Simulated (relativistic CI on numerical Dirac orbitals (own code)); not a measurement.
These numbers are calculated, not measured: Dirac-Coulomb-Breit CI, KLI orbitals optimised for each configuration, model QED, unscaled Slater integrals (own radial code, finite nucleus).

CI space (outside the closed core [Ar] 3d10): 4s²4p⁶4d¹⁰4f¹², 4s²4p⁶4d¹⁰4f¹¹5s, 4s²4p⁶4d⁹4f¹³, 4s²4p⁶4d¹⁰4f¹⁰5s², 4s²4p⁶4d¹⁰4f¹¹5p, 4s²4p⁶4d¹⁰4f¹⁰5s5p, 4s²4p⁶4d⁸4f¹⁴, 4s²4p⁶4d¹⁰4f¹⁰5p², 4s²4p⁶4d¹⁰4f¹¹5d, 4s²4p⁶4d¹⁰4f¹⁰5s5d, 4s²4p⁵4d¹⁰4f¹³, 4s²4p⁶4d⁹4f¹¹5s², 4s²4p⁶4d⁹4f¹²5s, 4s²4p⁶4d¹⁰4f¹¹5f, 4s²4p⁶4d¹⁰4f¹¹6s, 4s4p⁶4d¹⁰4f¹³, 4s²4p⁶4d⁹4f¹²5p, 4s²4p⁴4d¹⁰4f¹⁴, 4s²4p⁶4d⁸4f¹³5s, 4s²4p⁶4d¹⁰4f¹¹6p, 4s²4p⁶4d¹⁰4f¹¹5g, 4s²4p⁶4d¹⁰4f¹¹6d, 4s²4p⁵4d⁹4f¹⁴, 4s²4p⁶4d¹⁰4f¹¹7s, 4s²4p⁶4d⁸4f¹³5d, 4s²4p⁵4d¹⁰4f¹²5s, 4p⁶4d¹⁰4f¹⁴, 4s4p⁶4d⁹4f¹⁴, 4s4p⁶4d¹⁰4f¹²5s, 4s²4p⁴4d¹⁰4f¹³5s, 4s4p⁵4d¹⁰4f¹⁴, 4s4p⁵4d¹⁰4f¹³5s, 4s4p⁶4d¹⁰4f¹²6s. Levels of other configurations are missing.

At this charge energies of transitions that change n are usually good to better than 1 %, and those within a shell (Δn = 0) to a few per cent. Terms inside the open d or f shell come out 10 to 20 % too wide with unscaled integrals.

Outline of the computed level scheme of Ra XXXI. Lowest level of each configuration: 4s²4p⁶4d¹⁰4f¹² ³H6 at 0.000 eV; 4s²4p⁶4d¹⁰4f¹¹5s ⁵I°8 at 134.559 eV.

Some strong electric-dipole decays among the lowest 45 levels: 4s²4p⁶4d¹⁰4f¹¹5s ³D°1 → 4s²4p⁶4d¹⁰4f¹² ¹D2 (2.9e+06 s⁻¹); 4s²4p⁶4d¹⁰4f¹¹5s ³P°2 → 4s²4p⁶4d¹⁰4f¹² ¹D2 (2.1e+06 s⁻¹); 4s²4p⁶4d¹⁰4f¹¹5s ³D°3 → 4s²4p⁶4d¹⁰4f¹² ³F4 (1.6e+06 s⁻¹); 4s²4p⁶4d¹⁰4f¹¹5s ³F°3 → 4s²4p⁶4d¹⁰4f¹² ¹D2 (1.6e+06 s⁻¹); 4s²4p⁶4d¹⁰4f¹¹5s ³D°2 → 4s²4p⁶4d¹⁰4f¹² ¹D2 (1.4e+06 s⁻¹); 4s²4p⁶4d¹⁰4f¹¹5s ³H°6 → 4s²4p⁶4d¹⁰4f¹² ³H6 (1.3e+06 s⁻¹); 4s²4p⁶4d¹⁰4f¹¹5s ³G°4 → 4s²4p⁶4d¹⁰4f¹² ³F4 (9.0e+05 s⁻¹); 4s²4p⁶4d¹⁰4f¹¹5s ³G°3 → 4s²4p⁶4d¹⁰4f¹² ³F3 (7.4e+05 s⁻¹).

LS names give the leading component of a level, which can be under half, so a name can repeat, a term be missing and a line seem to break the LS rules.

The calculation behind this needed 16 s on one thread (processor not recorded).
